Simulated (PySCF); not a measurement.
PySCF input:

```python
from pyscf import gto, scf, dft

mol = gto.M(
    atom='''
    Be   -0.28147422    0.00597278    0.16614737
    H     0.98409984   -0.59325155    0.40208507
    H     0.14179705    0.56936044   -1.06667454
    ''',
    basis='def2-tzvpd',
    charge=1,
    spin=1,
    verbose=4,
)

mf = dft.UKS(mol, xc='pw6b95').density_fit(auxbasis='def2-universal-jkfit')
mf.grids.level = 3
mf.conv_tol = 1e-9
mf.max_cycle = 100
mf.max_memory = 1500
mf.kernel()
if not mf.converged:
    mf = mf.newton()
    mf.kernel(mf.make_rdm1())
for _ in range(2):
    mo, _, stable, _ = mf.stability(return_status=True)
    if stable:
        break
    mf.kernel(mf.make_rdm1(mo, mf.mo_occ))
mf.analyze()
```

Problem. Which total energy does the run end on?

Solution. -15.51477 Eh (PW6B95/def2-TZVPD).
